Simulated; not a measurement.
The numbers below are computed, except where a source is named.
Problem. These are the eigenvalues of the occupied orbitals of an atom or ion with whole-number occupations (eV). Code: a radial shooting solver on a logarithmic mesh with Libxc functionals. Model: scalar-relativistic Kohn-Sham, PBEsol, spin-unpolarised, spherical densities, point nucleus.

1s: -154354.1
2s: -30242.88
2p: -23875.70
3s: -7937.515
3p: -6216.774
3d: -4999.220
4s: -2187.490
4p: -1629.364
4d: -1165.409
4f: -705.3375
5s: -551.9280
5p: -371.0372
5d: -209.1681
6s: -118.2439
6p: -73.9478
5f: -60.7224
6d: -37.7474

Which element is it, and in what charge state? The configuration may be excited.

Solution. Z = 103, lawrencium, charge +4: Lr4+ in [Rn] 5f12 6d1. The list shows which subshells hold electrons but not how many an open one holds; the 1s level, -5672.4 hartree, gives Z - s = 106.5 by -(Z - s)^2/2, which with screening and relativity narrows Z to a few neighbours, and the depths of the outer levels then fix element, charge and occupations together.

The run behind this took 0.18 s (wall time) on one thread (processor not recorded).
